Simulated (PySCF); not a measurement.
Species: cyclo[18]carbon `c1c#cc#cc#cc#cc#cc#cc#cc#cc#1`, charge 0, multiplicity 1, gas phase. Level: CAM-B3LYP-D3(BJ)/def2-SVP (PySCF). The geometry has D9h symmetry (within 0.05 Å) and had no frequency check at the DFT level, so a distortion to lower symmetry isn't ruled out. 1 Ha = 27.2114 eV.

```json
[
 {"state (all at the geometry of the parent)": "parent, N electrons", "total energy (Ha)": "-684.42822"},
 {"state (all at the geometry of the parent)": "N − 1 electrons", "total energy (Ha)": "-684.12292"},
 {"state (all at the geometry of the parent)": "N + 1 electrons", "total energy (Ha)": "-684.49345"}
]
```

Work out the vertical ionisation energy, the vertical electron affinity, and from them the chemical potential μ = −(IE + EA)/2, the hardness η = IE − EA and the electrophilicity μ²/(2η).

IE = E(N − 1) − E(N) = 0.30530 Ha = 8.31 eV. EA = E(N) − E(N + 1) = 0.06523 Ha = 1.77 eV. Both are measured against an electron at rest far away. Fundamental gap IE − EA = 6.54 eV. The basis has no diffuse functions, which puts the anion too high, so the affinity is too small and the gap too large. μ = −(8.31 + 1.77)/2 = -5.04 eV. η = 6.54 eV. μ²/(2η) = 1.94 eV.
